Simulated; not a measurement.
Species: HBO, SMILES `B=O` (charge 0, multiplicity 3).

**Question.** Give a relaxed geometry from the program with B3LYP-D3(BJ)/def2-TZVP.

**Answer.** This is not unique; one that fits is the end point of this relaxation (other conformers can exist; outside a Z-matrix the atoms follow the SMILES, hydrogens last).
Bonded distances (Å): B1–O2 1.342, B1–H3 1.222. Bond angles (°): O2–B1–H3 107.5.
